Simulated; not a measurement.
Species: Cf3+. Configuration: [Rn] 5f(up 4.5, down 4.5) (fractional occupations, a model configuration). Method: scalar-relativistic Kohn-Sham, SCAN, spin-polarised, spherical densities, finite nucleus; meta-GGA in the generalised Kohn-Sham scheme; Fermi nuclear charge, rms radius 5.84 fm (estimated from 0.836 A^(1/3) + 0.57 fm); computed with a radial shooting solver on a logarithmic mesh with Libxc functionals.

Normalised radial functions P(r) = r R(r), r in bohr:

r	5d	6s	5f
0.001905	0.0002	0.1161	0.0000
0.002957	0.0007	0.1362	0.0000
0.004592	0.0021	0.1441	0.0000
0.00713	0.0064	0.1232	0.0001
0.01098	0.0188	0.0553	0.0003
0.01705	0.0537	-0.0673	0.0013
0.02648	0.1387	-0.1918	0.0060
0.04111	0.3040	-0.1765	0.0240
0.06332	0.5005	0.0776	0.0812
0.09832	0.4723	0.2981	0.2248
0.1527	-0.1149	-0.0505	0.4448
0.237	-0.7520	-0.4036	0.5103
0.3651	-0.1647	0.2621	0.0845
0.5669	1.1295	0.4596	-0.6801
0.8803	1.1471	-0.6977	-1.0165
1.367	0.3818	-0.9965	-0.7414
2.105	0.0445	-0.3756	-0.3341
3.269	0.0012	-0.0411	-0.0831
5.076	0.0000	-0.0008	-0.0083

5d: eigenvalue -158.05 eV, 2 radial nodes at r = 0.143, 0.385 bohr, <r> = 0.770 bohr, 90 % of the charge inside 1.12 bohr. 6s: eigenvalue -84.551 eV, 5 radial nodes at r = 0.0137, 0.0571, 0.147, 0.322, 0.688 bohr, <r> = 1.29 bohr, 90 % of the charge inside 1.84 bohr. 5f: eigenvalue -32.885 eV, 1 radial node at r = 0.384 bohr, <r> = 1.12 bohr, 90 % of the charge inside 1.78 bohr.

Time and hardware: the run behind this needed 0.29 s on one thread (processor not recorded).
